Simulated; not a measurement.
Consider the redistribution: `FC[SiH2][ZnH]` + `[OH][InH][SH]` → `[OH][InH][ZnH]` + `FC[SiH2]S`.

Computed with an electronic-structure code on PBE0-D4/def2-TZVP structures; ΔE is electronic, products minus reactants. CCSD(T)/CBS adds triple-zeta CCSD(T) − MP2 to the extrapolated MP2 energy (def2 sets, frozen cores). Functionals use def2-TZVPP. Elements past krypton have def2 core potentials. For In outer-core shells are correlated without core-valence functions, which leaves a few kJ/mol of doubt a bond. Scalar relativity is left out up to krypton. Each species was taken in one conformer, which may not be the lowest.

`FC[SiH2][ZnH]`:

```xyz
9

F     1.537   -1.260    0.111
C     0.933   -0.466   -0.866
Si   -0.247    0.793   -0.050
Zn   -1.504   -0.274    1.671
H     0.390   -1.128   -1.548
H     1.729    0.024   -1.435
H    -1.084    1.350   -1.154
H     0.569    1.928    0.474
H    -2.324   -0.967    2.796
```

`[OH][InH][SH]`:

Z-matrix (Å, degrees):
```
In
S 1 2.367
O 1 1.985 2 108.2
H 1 1.703 2 128.4 3 -180.0
H 2 1.345 1 91.6 3 0.0
H 3 0.960 1 113.9 2 -179.9
```

`[OH][InH][ZnH]`:

Cartesian coordinates in Å:
```
O -1.278 1.146 0.760
In 0.450 0.163 0.482
Zn 0.297 -1.349 -1.612
H -1.266 1.721 1.529
H 1.597 0.581 1.718
H 0.200 -2.261 -2.877
```

`FC[SiH2]S`:

Z-matrix (Å, degrees):
```
C
Si 1 1.892
F 1 1.393 2 109.3
H 1 1.096 2 111.5 3 -119.5
H 1 1.095 2 111.3 3 119.5
S 2 2.132 1 110.6 3 -60.8
H 2 1.485 1 109.2 3 -177.2
H 2 1.485 1 108.7 3 62.3
H 6 1.345 2 93.4 1 56.7
```

```csv
level,ΔE (eV)
ωB97X-V,-0.14
SCS-MP2/def2-QZVPP,-0.20
```

**Question.** What does CCSD(T)/CBS give? (Best estimate.)

**Answer.** The calculation gave: -0.16 eV. The listed levels differ from it by 0.02, -0.04 eV.

Largest T1 diagnostic among the species: 0.017.

In def2-TZVPP, CCSD(T) changes the Hartree–Fock value by +0.10 eV (the triples alone add +0.02 eV) and MP2 changes it by +0.06 eV.

CCSD(T)/CBS has its own doubt, a few kJ/mol and more with outer-core shells, so smaller differences from it don't rank the levels.

Wall times of runs on species here (6 to 9 atoms): PBE0-D4/def2-TZVPP single point (4 runs), 2.1 to 3.2 s each; wB97X-V/def2-TZVPP single point (4 runs), 5.5 to 9 s each; PBE0-D4/def2-TZVP relaxation (4 runs), 22 to 29 s each; PBE0-D4/def2-TZVP vibrational analysis (3 runs), 61 s to 1.8 min each. They ran on 2 to 4 threads of various AMD EPYC and Arm Neoverse processors. The hosts were shared, so the times are rough. The program was a development build.
